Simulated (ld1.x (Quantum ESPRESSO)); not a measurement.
# Building the TM semilocal potential for polonium (Po) (PBEsol, scalar-relativistic).

- Element: Po (Z = 84)
- Generator: ld1.x (Quantum ESPRESSO) 7.5
- Type: norm-conserving Troullier–Martins (semilocal form)
- Functional: PBEsol
- Relativity: scalar-relativistic
- Frozen core: [Xe] 4f14 5d10
- Valence charge: 6
- Reference configuration: 6s2 6p4
- Partial waves: 6p (bound): rc 2.45 bohr; 6s (bound): rc 1.40 bohr
- Local potential: the s channel
- Core correction: Bessel-smoothed model core inside 0.95 bohr

- Cutoffs needed: 70 Ry and 180 Ry (the cutoffs (Ry, on a coarse ladder) from which the occupation-weighted sum of valence levels, in a spherical-Bessel basis at the reference potential, stays within 10 and 1 mRy of its value at 400 Ry)
- Ghost test: no extra level below or beside the all-electron valence levels (p, s tested); the semilocal form is local in each channel, so this says nothing of the separable form that plane-wave codes build from it (spherical-Bessel basis up to 400 Ry, 20 bohr box)
- Largest excitation error: -185 meV (all-electron minus pseudo) for 6s0 6p6, out of 7 test configurations

The calculation behind this took 1.2 s of wall time on one thread (processor not recorded).
